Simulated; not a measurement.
Coulomb parameter of the 5f shell of neutral curium in the model configuration [Rn] 5f5.5 6d1 7s2 7p1.5, as a second difference U = [E(n + 0.5) + E(n - 0.5) - 2 E(n)] / (0.5)^2 with all orbitals relaxed. "Bare": the charge of the atom changes with n. "Screened": the 7p shell takes up the change at fixed total charge, which measures U(5f,5f) + U(7p,7p) - 2 U(5f,7p). Calculated with a radial shooting solver on a logarithmic mesh with Libxc functionals: scalar-relativistic Kohn-Sham, BLYP, spin-unpolarised, spherical densities, point nucleus.

| case | configuration | E - E(n) (eV) |
|---|---|---|
| start | [Rn] 5f5.5 6d1 7s2 7p1.5 | 0.000 |
| bare +0.5 | [Rn] 5f6 6d1 7s2 7p1.5 | -6.903 |
| bare -0.5 | [Rn] 5f5 6d1 7s2 7p1.5 | 9.854 |
| screened +0.5 | [Rn] 5f6 6d1 7s2 7p1 | -6.400 |
| screened -0.5 | [Rn] 5f5 6d1 7s2 7p2 | 7.959 |

U(bare) = 11.803 eV, U(screened by 7p) = 6.233 eV, against the Slater integral F0(5f,5f) = 21.525 eV with frozen orbitals. The step up makes a negative ion, whose loosely bound charge lowers the bare value.

Run times: 5 timed runs behind this took 0.24 to 0.28 s of wall time each (median 0.24 s), on one thread (processor not recorded).
